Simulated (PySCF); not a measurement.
**Dipole moment and polarisability of Zr(C5H4F)Cl3**

Species: Zr(C5H4F)Cl3, C5H4Cl3FZr (singlet state).
Structure used (PBE0-D3(BJ)/def2-SVP), in Å, numbered top down from 1:
```
atom  x, y, z in Å
Zr1    0.0726    0.0627   -1.3578
C2     0.4089   -1.0955    0.8745
F3     0.9273   -2.3078    0.8962
C4     1.1508    0.1035    0.9066
C5     0.2071    1.1633    0.8459
C6    -1.0895    0.6041    0.7575
C7    -0.9681   -0.8094    0.7556
H8     2.2335    0.1856    0.9748
H9     0.4438    2.2270    0.8487
H10   -2.0209    1.1630    0.6780
H11   -1.7673   -1.5449    0.6885
Cl12   2.2940    0.0574   -2.1332
Cl13  -0.9466    1.9407   -2.3348
Cl14  -0.9652   -1.7936   -2.3574
```

Level: B3LYP/def2-SVPD (PySCF), static field, nuclei fixed, core orbitals frozen in the response. The polarisability tensor in these axes (au):

```
x   132.60  -0.56   0.73
y    -0.56 133.89  -1.80
z     0.73  -1.80 133.80
```

Give the principal values, the mean and the anisotropy Δα = √{½[(α1 − α2)² + (α2 − α3)² + (α1 − α3)²]}.

Principal values 132.00, 132.39 and 135.90 au; mean 133.43 au = 19.77 Å³ = 22.00 × 10⁻⁴⁰ C²·m²/J; Δα = 3.72 au (3 % of the mean).

What is the dipole moment, and where does it point?

(-0.76, 1.13, 3.97) D, 4.19 D in size, pointing from the negative to the positive side. Measured along this direction, the outermost atoms are Cl14 and Cl12 at the negative end and H10 and H9 at the positive end.

Rayleigh depolarisation ratio (linearly polarised light, static tensor)?

ρ = 3Δα²/(45ᾱ² + 4Δα²) = 41.4/(801164 + 55.2) = 5.17e-05.

Refractivity n − 1 of an ideal gas of it at 500 K and 1 atm, from the electronic α?

N = p/kT = 1.4678 × 10¹⁹ cm⁻³, so n − 1 = 2π × N × 19.77 × 10⁻²⁴ cm³ = 1823 × 10⁻⁶ at long wavelengths, for an ideal gas.

How large is μ²/3kT at 350 K beside α?

In Gaussian units μ²/3kT = 121.34 Å³ against 19.77 Å³, a ratio of 6.14; the Debye molar polarisation (4π/3)N_A(α + μ²/3kT) is 356.0 cm³/mol, leaving out the vibrational part.

Geometry: PBE0-D3(BJ)/def2-SVP; no solvent, vibrations or thermal averaging. Atoms past krypton carry effective core potentials; spin–orbit coupling is left out.

Time and hardware: the TDDFT B3LYP/def2-SVPD run behind this (14 atoms in its input) needed 22 min of wall time on one thread of Intel Xeon at 2.5 GHz, with a peak memory of 1.5 GiB. The host was shared with other jobs.
